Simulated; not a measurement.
Reactions of CHClFNSi, SMILES `FC1=N[SiH]1Cl`.

Program: an electronic-structure code. Geometries: PBE0-D4/def2-TZVP. ΔE: electronic, gas phase. CCSD(T)/CBS is the MP2 limit (def2-TZVPP, def2-QZVPP) plus CCSD(T) − MP2 in def2-TZVPP, frozen cores. This one scheme is used for every species, atoms too. DFT in def2-TZVPP. B3LYP here is the variant with VWN-RPA as its local correlation; programs differ in this. No spin–orbit coupling; open shells (•) take unrestricted orbitals. Spin–orbit coupling would lower the free atoms: a little for C, Cl, F, Si. Each species was taken in one conformer, which may not be the lowest.

| reaction | B3LYP-D4 (kJ/mol) | PBE-D4 (kJ/mol) | LDA (SPW92) (kJ/mol) | CCSD(T)/CBS(def2) (kJ/mol) |
| --- | --- | --- | --- | --- |
| `FC1=N[SiH]1Cl` + CH₄ → `C[SiH]1N=C1F` + HCl | 95 | 92 | 87 | 93 |
| `FC1=N[SiH]1Cl` + H–F → `FC1=N[SiH]1F` + HCl | -42 | -32 | -37 | -38 |
| `FC1=N[SiH]1Cl` + NH₃ → `N[SiH]1N=C1F` + HCl | 21 | 28 | 18 | 21 |
| `FC1=N[SiH]1Cl` → C• + Cl• + F• + H• + N• + Si• | 2214 | 2343 | 2680 | 2219 |
| `FC1=N[SiH]1Cl` + H₂ → `FC1=N[SiH2]1` + HCl | 78 | 80 | 77 | 78 |

Largest T1 diagnostic: 0.016, for `FC1=N[SiH2]1`.

Wall times of runs on species here (2 to 9 atoms): CCSD(T)/def2-QZVPP single point (5 runs), 0.15 to 10 s each; PBE0-D4/def2-TZVP vibrational analysis (10 runs), 0.15 s to 3.3 min each. They ran on 2 threads of various AMD EPYC, Arm Neoverse and Intel Xeon processors (where recorded). Some hosts were shared, so the times are rough. The program was a development build.
